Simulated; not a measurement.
Input (B3LYP-D3(BJ)/def2-TZVP):

Input:
```yaml
crystal:
  periodic: [false, false, false]
  atoms:
    - {symbol: C, position_ang: [2.46750654, -0.11883705, 0.11856019]}
    - {symbol: C, position_ang: [1.14811735, -0.27809118, 0.15018423]}
    - {symbol: C, position_ang: [0.22087074, 0.73223085, -0.30759434]}
    - {symbol: C, position_ang: [-1.11065714, 0.65007820, -0.32169409]}
    - {symbol: C, position_ang: [-1.95581401, -0.49405009, 0.12622826]}
    - {symbol: H, position_ang: [3.14374854, -0.88216589, 0.46349601]}
    - {symbol: H, position_ang: [2.91783905, 0.78566836, -0.25696246]}
    - {symbol: H, position_ang: [0.73371779, -1.20004912, 0.53321903]}
    - {symbol: H, position_ang: [0.68474186, 1.64046580, -0.67290306]}
    - {symbol: H, position_ang: [-1.67449434, 1.49531617, -0.69764043]}
    - {symbol: H, position_ang: [-2.63361524, -0.16534163, 0.91455174]}
    - {symbol: H, position_ang: [-2.56879165, -0.84615537, -0.70417749]}
    - {symbol: H, position_ang: [-1.36592214, -1.32498787, 0.49898143]}
basis:
  gaussian:
    orbitals: def2-TZVP
hamiltonian:
  xc: b3lyp
  dispersion: d3bj
relax: {f_tol: 0.002, max_steps: 150}
```

Output:

```
WARN dft: RAYON_NUM_THREADS=4 ignored (pool sized by the plan → 4); use --threads N
Functional definition: B3LYP
integrals: 0.11 GiB planned
1252 factors; their error is unknown
mean field: 1.05 GiB planned
mean field evaluation 1: about -5304.5959 eV, gradient 7.1e1 eV
mean field evaluation 2: about -5299.6155 eV, gradient 8.1e1 eV
mean field evaluation 4: about -5316.6886 eV, gradient 7.7e0 eV
mean field evaluation 8: about -5316.8247 eV, gradient 2.0e-1 eV
mean field evaluation 16: about -5316.7984 eV, gradient 4.8e-4 eV
mean field -5316.79837702 eV, -195.3887364999 hartree, gradient 1.6e-5 eV, S^2 0.000000; 0 other end points of the search recorded, 0 dependent functions left out
the calculation of the forces begins
reference -5316.79865716 eV, -195.3887467949 hartree; 19, 19 occupied and 184, 184 virtual orbitals, 1252 factors
relax step   1: F+E_penalty+E_count = -5317.22560350 eV  Δ(F+E_penalty+E_count) = +0.000e0 eV  max|allowed force component| = 2.110e-1 eV/Å  Δτ_max = 0.0000 Å  (29 SCF iters, accepted)
these checks for a lower state are left out or cut short: starts, cluster_reference, orbital_swaps, neighbouring_geometries, increment
integrals: 0.11 GiB planned
1252 factors; their error is unknown
mean field: 1.05 GiB planned
mean field -5316.80834178 eV, -195.3891026981 hartree, gradient 1.5e-5 eV, S^2 0.000000; 0 other end points of the search recorded, 0 dependent functions left out
the calculation of the forces begins
reference -5316.80862271 eV, -195.3891130221 hartree; 19, 19 occupied and 184, 184 virtual orbitals, 1252 factors
relax step   2: F+E_penalty+E_count = -5317.23418126 eV  Δ(F+E_penalty+E_count) = -8.578e-3 eV  max|allowed force component| = 1.018e-1 eV/Å  Δτ_max = 0.0154 Å  (33 SCF iters, accepted)
these checks for a lower state are left out or cut short: starts, cluster_reference, orbital_swaps, neighbouring_geometries, increment
integrals: 0.11 GiB planned
1252 factors; their error is unknown
mean field: 1.05 GiB planned
mean field evaluation 32: about -5316.8097 eV, gradient 1.4e-5 eV
mean field -5316.80974897 eV, -195.3891544115 hartree, gradient 1.5e-5 eV, S^2 0.000000; 0 other end points of the search recorded, 0 dependent functions left out
the calculation of the forces begins
reference -5316.81003018 eV, -195.3891647460 hartree; 19, 19 occupied and 184, 184 virtual orbitals, 1252 factors
relax step   3: F+E_penalty+E_count = -5317.23519693 eV  Δ(F+E_penalty+E_count) = -1.016e-3 eV  max|allowed force component| = 2.488e-2 eV/Å  Δτ_max = 0.0095 Å  (33 SCF iters, accepted)
these checks for a lower state are left out or cut short: starts, cluster_reference, orbital_swaps, neighbouring_geometries, increment
integrals: 0.11 GiB planned
1252 factors; their error is unknown
mean field: 1.05 GiB planned
mean field -5316.80984345 eV, -195.3891578835 hartree, gradient 1.5e-5 eV, S^2 0.000000; 0 other end points of the search recorded, 0 dependent functions left out
the calculation of the forces begins
reference -5316.81012471 eV, -195.3891682196 hartree; 19, 19 occupied and 184, 184 virtual orbitals, 1252 factors
relax step   4: F+E_penalty+E_count = -5317.23520311 eV  Δ(F+E_penalty+E_count) = -6.186e-6 eV  max|allowed force component| = 1.954e-2 eV/Å  Δτ_max = 0.0022 Å  (33 SCF iters, accepted)
these checks for a lower state are left out or cut short: starts, cluster_reference, orbital_swaps, neighbouring_geometries, increment
integrals: 0.11 GiB planned
1252 factors; their error is unknown
mean field: 1.05 GiB planned
mean field -5316.80976297 eV, -195.3891549261 hartree, gradient 1.5e-5 eV, S^2 0.000000; 0 other end points of the search recorded, 0 dependent functions left out
the calculation of the forces begins
reference -5316.81004420 eV, -195.3891652610 hartree; 19, 19 occupied and 184, 184 virtual orbitals, 1252 factors
relax step   5: F+E_penalty+E_count = -5317.23516410 eV  Δ(F+E_penalty+E_count) = +3.901e-5 eV  max|allowed force component| = 3.410e-2 eV/Å  Δτ_max = 0.0091 Å  (32 SCF iters, rejected (line search))
these checks for a lower state are left out or cut short: starts, cluster_reference, orbital_swaps, neighbouring_geometries, increment
integrals: 0.11 GiB planned
1252 factors; their error is unknown
mean field: 1.05 GiB planned
mean field -5316.80985228 eV, -195.3891582080 hartree, gradient 1.5e-5 eV, S^2 0.000000; 0 other end points of the search recorded, 0 dependent functions left out
the calculation of the forces begins
reference -5316.81013347 eV, -195.3891685417 hartree; 19, 19 occupied and 184, 184 virtual orbitals, 1252 factors
relax step   6: F+E_penalty+E_count = -5317.23527941 eV  Δ(F+E_penalty+E_count) = -7.630e-5 eV  max|allowed force component| = 3.073e-3 eV/Å  Δτ_max = 0.0046 Å  (33 SCF iters, accepted)
these checks for a lower state are left out or cut short: starts, cluster_reference, orbital_swaps, neighbouring_geometries, increment
integrals: 0.11 GiB planned
1252 factors; their error is unknown
mean field: 1.05 GiB planned
mean field -5316.80983676 eV, -195.3891576376 hartree, gradient 1.5e-5 eV, S^2 0.000000; 0 other end points of the search recorded, 0 dependent functions left out
the calculation of the forces begins
reference -5316.81011794 eV, -195.3891679708 hartree; 19, 19 occupied and 184, 184 virtual orbitals, 1252 factors
relax step   7: F+E_penalty+E_count = -5317.23527574 eV  Δ(F+E_penalty+E_count) = +3.674e-6 eV  max|allowed force component| = 5.165e-3 eV/Å  Δτ_max = 0.0018 Å  (32 SCF iters, rejected (line search))
these checks for a lower state are left out or cut short: starts, cluster_reference, orbital_swaps, neighbouring_geometries, increment
integrals: 0.11 GiB planned
1252 factors; their error is unknown
mean field: 1.05 GiB planned
mean field evaluation 64: about -5316.8093 eV, gradient 6.0e-1 eV
mean field -5316.80984550 eV, -195.3891579590 hartree, gradient 1.5e-5 eV, S^2 0.000000; 0 other end points of the search recorded, 0 dependent functions left out
the calculation of the forces begins
reference -5316.81012668 eV, -195.3891682923 hartree; 19, 19 occupied and 184, 184 virtual orbitals, 1252 factors
relax step   8: F+E_penalty+E_count = -5317.23528253 eV  Δ(F+E_penalty+E_count) = -3.115e-6 eV  max|allowed force component| = 5.595e-4 eV/Å  Δτ_max = 0.0009 Å  (32 SCF iters, accepted)
integrals: 0.11 GiB planned
1252 factors; their error is unknown
mean field: 1.05 GiB planned
mean field -5316.80984550 eV, -195.3891579590 hartree, gradient 1.5e-5 eV, S^2 0.000000; 1 other end points of the search recorded, 0 dependent functions left out
the calculation of the forces begins
reference -5316.81012668 eV, -195.3891682923 hartree; 19, 19 occupied and 184, 184 virtual orbitals, 1252 factors
Total energy: -5317.23556371 eV, -195.4048028147 hartree
Atom 0 at     2.479084    -0.121872     0.123261 Å, force    -0.000560     0.000091     0.000195 eV/Å
Atom 1 at     1.152446    -0.271475     0.142683 Å, force     0.000155     0.000050    -0.000402 eV/Å
Atom 2 at     0.219691     0.741154    -0.315502 Å, force    -0.000123    -0.000148    -0.000309 eV/Å
Atom 3 at    -1.116479     0.655217    -0.325642 Å, force     0.000084    -0.000039    -0.000265 eV/Å
Atom 4 at    -1.958364    -0.493687     0.128055 Å, force    -0.000132     0.000040     0.000192 eV/Å
Atom 5 at     3.143777    -0.899928     0.473456 Å, force    -0.000013    -0.000080     0.000105 eV/Å
Atom 6 at     2.938874     0.787871    -0.245617 Å, force     0.000311    -0.000085     0.000387 eV/Å
Atom 7 at     0.740898    -1.200613     0.521157 Å, force    -0.000039    -0.000003    -0.000226 eV/Å
Atom 8 at     0.671672     1.656941    -0.685336 Å, force    -0.000105     0.000184    -0.000048 eV/Å
Atom 9 at    -1.667520     1.510544    -0.704709 Å, force     0.000015     0.000024     0.000046 eV/Å
Atom 10 at    -2.642143    -0.179311     0.922204 Å, force     0.000180     0.000000     0.000222 eV/Å
Atom 11 at    -2.582789    -0.860165    -0.692254 Å, force     0.000043    -0.000044     0.000164 eV/Å
Atom 12 at    -1.371899    -1.330595     0.502493 Å, force     0.000183     0.000009    -0.000060 eV/Å
Dipole moment:    -0.118428    -0.029614     0.008148 e Å
```
